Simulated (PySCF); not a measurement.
2-Methylphenyl (o-tolyl) radical, C7H7, doublet, geometry from GFN2-xTB.

Input for PySCF:
```python
from pyscf import gto, scf, dft

mol = gto.Mole()
mol.atom = '''
    C     2.412991    0.074731    0.291022
    C     0.928699    0.005778    0.100819
    C     0.257800   -1.172682   -0.090990
    C    -1.086205   -1.306867   -0.256131
    C    -1.857654   -0.145139   -0.227028
    C    -1.236163    1.075145   -0.035061
    C     0.135611    1.156247    0.127138
    H     2.669861   -0.206635    1.312626
    H     2.915485   -0.616376   -0.382236
    H     2.781202    1.081582    0.109087
    H    -1.551544   -2.269882   -0.405233
    H    -2.928681   -0.207695   -0.354908
    H    -1.828148    1.979285   -0.012524
    H     0.611350    2.116446    0.274568
'''
mol.basis = 'sto-3g'
mol.charge = 0
mol.spin = 1
mol.verbose = 4
mol.build()

mf = dft.UKS(mol)
mf.xc = 'm062x'
mf.kernel()
```

Question: Give the nuclear repulsion energy at the level M062X/STO-3G in PySCF.

Answer: 260.3804 Eh

Question: Estimate the number of basis functions that M062X/STO-3G returns for this input.

Answer: 42

Question: Give the HOMO energy at the level M062X/STO-3G.

Answer: -6.24 eV

Question: Give the total energy at the level M062X/STO-3G.

Answer: -267.558385 Ha

These values belong to the state on which the SCF converged, which isn't shown to be the lowest.

Question: Roughly what does it cost on one core?

Answer: very roughly 13 core-seconds.
